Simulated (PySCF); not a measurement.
Intended: C3H4BF (SMILES C#CB(C)F), singlet, at a GFN2-xTB geometry, CAMB3LYP/6-31G, TDA (PySCF).

Here is a job for PySCF.
```python
from pyscf import gto, scf, dft, tdscf

mol = gto.M(
    atom='''
B     0.36594927    0.21140101    0.04257672
C    -1.01728626   -0.34815234   -0.23730299
C    -2.11134695   -0.80374769   -0.45012216
H    -3.06739940   -1.20172022   -0.63574942
F     0.68090636    1.39275863   -0.47016090
C     1.44589183   -0.55009878    0.90655898
H     1.83479790    0.09653802    1.69145400
H     2.29946449   -0.81456175    0.28306376
H     1.07168185   -1.46009592    1.36499324
''',
    basis='6-31g',
    verbose=3,
)

mf = dft.RKS(mol)
mf.xc = 'camb3lyp'
mf.kernel()
td = mf.TDDFT_TDA()
td.nstates = 5
td.kernel()
td.analyze()
```

What the program printed (banner, timings and long lists left out):

```
converged SCF energy = -241.25615851778
Traceback (most recent call last):
  File "input.py", line 22, in <module>
  File "site-packages/pyscf/scf/hf.py", line 1813, in __getattr__
AttributeError: 'RKS' object has no attribute 'TDDFT_TDA'
```

What went wrong, and how is it mended?

The class name is misspelt. The run stops with an error: `AttributeError: 'RKS' object has no attribute 'TDDFT_TDA'`. Mend: TDA.
```diff
 mf.kernel()
-td = mf.TDDFT_TDA()
+td = mf.TDA()
 td.nstates = 5
```
The mended run converges to -241.25616 Eh.
